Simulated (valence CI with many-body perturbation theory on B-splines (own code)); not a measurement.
## E1 line list for Cn81+

Calculated by relativistic CI+MBPT: three valence electrons over a frozen Dirac-Fock core [Ar] 3d10, a basis of 11 s, 11 p, 10 d, 8 f, 5 g, 2 h functions for each j, with the one-electron correlation potential Σ1, the two-electron term Σ2, the three-electron term Σ3, Breit, model QED; selected CI, second order for the rest, scaled by the run's own slope (own B-spline code, finite nucleus).

No measured spectrum was set against this ion. As an estimate, large intervals hold to a few tenths of a per cent, small ones and those within an open d or f shell to about a per cent. The list stops below the first excitations out of the core. The start configuration was taken from a lighter ion of the sequence.

Lines 201 to 250 of 600 in falling wavelength, among levels below 26284 × 10³ cm⁻¹, chosen from the strongest by gf and those to the six lowest levels. Wavelengths and rates use the calculated energies. Electric multipoles are in the length gauge with retardation, E1 and E2 with the static RPA response of the core. Weak lines are less certain than strong ones. Lines between different terms over intervals too small for the method are left out, as are lines whose strength nearly cancels. Where a level lies close to another of its J and parity, the split of strength between their lines is uncertain. The highest levels of a list are the least certain.

Levels are named by their leading jj configuration (3d3/2^4 stands for four electrons in 3d with j = 3/2), which in mixed levels can hold well under half, so a name can repeat and another be missing. Letters in brackets count levels of one name in rising energy.

```
λ vac (nm)                          Upper                          Lower   A (s⁻¹)  S (a.u.) with core polarisation  S without
     2.651     (4s 4p1/2 4d5/2) J=5/2 [b]     (4s 4p1/2 4p3/2) J=3/2 [b]  1.71e+12                         9.41e-02   9.77e-02
     2.649     (4s 4d3/2 4d5/2) J=5/2 [a]     (4s 4p3/2 4d3/2) J=5/2 [a]  7.50e+11                         4.13e-02   4.28e-02
     2.644     (4s 4p1/2 4f5/2) J=5/2 [b]     (4s 4p1/2 4d3/2) J=3/2 [b]  1.08e+12                         5.88e-02   6.11e-02
     2.643             (4s 4d5/2^2) J=3/2         (4s 4p3/2 4d5/2) J=1/2  1.28e+12                         4.66e-02   4.84e-02
     2.640         (4s 4p1/2 4f5/2) J=3/2     (4s 4p1/2 4d3/2) J=3/2 [b]  3.10e+11                         1.13e-02   1.17e-02
     2.639             (4s 4d5/2^2) J=9/2     (4s 4p3/2 4d5/2) J=7/2 [a]  2.40e+12                         2.18e-01   2.26e-01
     2.639  (4p1/2 4d3/2 4d5/2) J=5/2 [a]  (4p1/2 4p3/2 4d3/2) J=5/2 [a]  9.60e+11                         5.22e-02   5.42e-02
     2.637         (4s 4p1/2 4d5/2) J=3/2     (4s 4p1/2 4p3/2) J=3/2 [b]  4.93e+11                         1.78e-02   1.85e-02
     2.636     (4s 4d3/2 4d5/2) J=3/2 [c]     (4s 4p3/2 4d3/2) J=3/2 [b]  1.48e+12                         5.35e-02   5.56e-02
     2.636  (4p1/2 4d3/2 4d5/2) J=3/2 [a]  (4p1/2 4p3/2 4d3/2) J=1/2 [a]  4.47e+11                         1.62e-02   1.68e-02
     2.633  (4p1/2 4p3/2 4f5/2) J=3/2 [b]  (4p1/2 4p3/2 4d3/2) J=3/2 [b]  1.18e+12                         4.27e-02   4.43e-02
     2.633             (4s 4d5/2^2) J=1/2     (4s 4p3/2 4d5/2) J=3/2 [b]  2.68e+12                         4.83e-02   5.02e-02
     2.632  (4p1/2 4d3/2 4d5/2) J=3/2 [a]  (4p1/2 4p3/2 4d3/2) J=3/2 [a]  1.24e+12                         4.45e-02   4.62e-02
     2.624          (4p1/2^2 4d5/2) J=5/2          (4p1/2^2 4p3/2) J=3/2  1.89e+12                         1.01e-01   1.05e-01
     2.622  (4p1/2 4p3/2 4d5/2) J=3/2 [b]          (4p1/2 4p3/2^2) J=1/2  1.91e+12                         6.80e-02   7.06e-02
     2.621      (4p1/2 4p3/2 4d5/2) J=1/2          (4p1/2 4p3/2^2) J=1/2  2.31e+12                         4.11e-02   4.27e-02
     2.620     (4s 4p3/2 4d5/2) J=5/2 [a]             (4s 4p3/2^2) J=5/2  1.66e+12                         8.83e-02   9.17e-02
     2.616      (4p1/2 4d3/2 4d5/2) J=1/2  (4p1/2 4p3/2 4d3/2) J=1/2 [a]  1.80e+12                         3.19e-02   3.31e-02
     2.614      (4p1/2 4p3/2 4f5/2) J=1/2  (4p1/2 4p3/2 4d3/2) J=1/2 [b]  1.11e+12                         1.96e-02   2.04e-02
     2.614         (4s 4p3/2 4d5/2) J=1/2             (4s 4p3/2^2) J=1/2  2.46e+12                         4.33e-02   4.50e-02
     2.612      (4p1/2 4d3/2 4d5/2) J=1/2  (4p1/2 4p3/2 4d3/2) J=3/2 [a]  4.78e+11                         8.41e-03   8.74e-03
     2.612         (4s 4p1/2 4f5/2) J=3/2         (4s 4p1/2 4d3/2) J=1/2  1.17e+12                         4.10e-02   4.26e-02
     2.611  (4p1/2 4d3/2 4d5/2) J=3/2 [b]  (4p1/2 4p3/2 4d3/2) J=1/2 [b]  2.02e+12                         7.10e-02   7.37e-02
     2.607  (4p1/2 4d3/2 4d5/2) J=3/2 [a]  (4p1/2 4p3/2 4d3/2) J=5/2 [a]  2.56e+11                         8.95e-03   9.31e-03
     2.606  (4p1/2 4d3/2 4d5/2) J=5/2 [b]  (4p1/2 4p3/2 4d3/2) J=3/2 [b]  2.48e+12                         1.30e-01   1.35e-01
     2.606     (4s 4p3/2 4d5/2) J=3/2 [b]             (4s 4p3/2^2) J=3/2  3.38e+11                         1.18e-02   1.23e-02
     2.605     (4s 4d3/2 4f5/2) J=3/2 [a]             (4s 4d3/2^2) J=3/2  8.80e+11                         3.07e-02   3.19e-02
     2.604         (4s 4d3/2 4d5/2) J=1/2     (4s 4p3/2 4d3/2) J=3/2 [b]  4.45e+11                         7.77e-03   8.07e-03
     2.604             (4s 4d5/2^2) J=5/2     (4s 4p3/2 4d5/2) J=3/2 [a]  6.35e+11                         3.32e-02   3.45e-02
     2.604             (4s^2 4f5/2) J=5/2             (4s^2 4d3/2) J=3/2  1.36e+12                         7.11e-02   7.38e-02
     2.604         (4s 4p3/2 4f5/2) J=3/2     (4s 4p3/2 4d3/2) J=1/2 [b]  1.57e+12                         5.47e-02   5.68e-02
     2.603         (4s 4d3/2 4d5/2) J=7/2         (4s 4p3/2 4d3/2) J=7/2  2.27e+11                         1.58e-02   1.64e-02
     2.599     (4s 4d3/2 4f5/2) J=5/2 [b]             (4s 4d3/2^2) J=5/2  7.21e+11                         3.75e-02   3.90e-02
     2.599         (4s 4p1/2 4d5/2) J=7/2         (4s 4p1/2 4p3/2) J=5/2  1.96e+12                         1.36e-01   1.41e-01
     2.597     (4s 4d3/2 4d5/2) J=3/2 [a]     (4s 4p3/2 4d3/2) J=3/2 [a]  1.26e+12                         4.35e-02   4.51e-02
     2.597             (4s 4d5/2^2) J=1/2         (4s 4p3/2 4d5/2) J=1/2  1.44e+12                         2.49e-02   2.59e-02
     2.597             (4s 4d5/2^2) J=7/2     (4s 4p3/2 4d5/2) J=7/2 [b]  1.06e+12                         7.35e-02   7.64e-02
     2.595     (4s 4d3/2 4f5/2) J=3/2 [b]             (4s 4d3/2^2) J=1/2  1.32e+12                         4.56e-02   4.74e-02
     2.592             (4s^2 4d5/2) J=5/2             (4s^2 4p3/2) J=3/2  2.36e+12                         1.22e-01   1.26e-01
     2.589  (4p1/2 4p3/2 4f5/2) J=7/2 [a]      (4p1/2 4p3/2 4d3/2) J=7/2  1.20e+11                         8.23e-03   8.55e-03
     2.589         (4s 4p3/2 4f5/2) J=5/2     (4s 4p3/2 4d3/2) J=3/2 [b]  2.23e+12                         1.15e-01   1.19e-01
     2.588             (4s 4d5/2^2) J=5/2     (4s 4p3/2 4d5/2) J=7/2 [a]  3.45e+11                         1.77e-02   1.84e-02
     2.587     (4s 4d3/2 4f5/2) J=5/2 [a]             (4s 4d3/2^2) J=3/2  7.52e+11                         3.85e-02   4.00e-02
     2.585         (4s 4d3/2 4f5/2) J=1/2             (4s 4d3/2^2) J=1/2  1.68e+12                         2.87e-02   2.98e-02
     2.585  (4p1/2 4p3/2 4d5/2) J=5/2 [b]          (4p1/2 4p3/2^2) J=5/2  4.06e+11                         2.08e-02   2.16e-02
     2.583     (4s 4p1/2 4d5/2) J=5/2 [a]     (4s 4p1/2 4p3/2) J=3/2 [a]  2.18e+12                         1.11e-01   1.16e-01
     2.579  (4p1/2 4p3/2 4d5/2) J=7/2 [b]          (4p1/2 4p3/2^2) J=5/2  3.34e+12                         2.26e-01   2.35e-01
     2.578     (4s 4p3/2 4d5/2) J=3/2 [b]             (4s 4p3/2^2) J=1/2  1.93e+12                         6.52e-02   6.77e-02
     2.577     (4s 4p3/2 4d5/2) J=5/2 [b]             (4s 4p3/2^2) J=3/2  3.84e+12                         1.95e-01   2.02e-01
     2.574     (4s 4p3/2 4d5/2) J=7/2 [a]             (4s 4p3/2^2) J=5/2  2.17e+12                         1.46e-01   1.51e-01
```

Cost: the run behind this took 88 s (wall time) on one thread of Arm Neoverse V2. The host was shared with other jobs, which can slow a run.
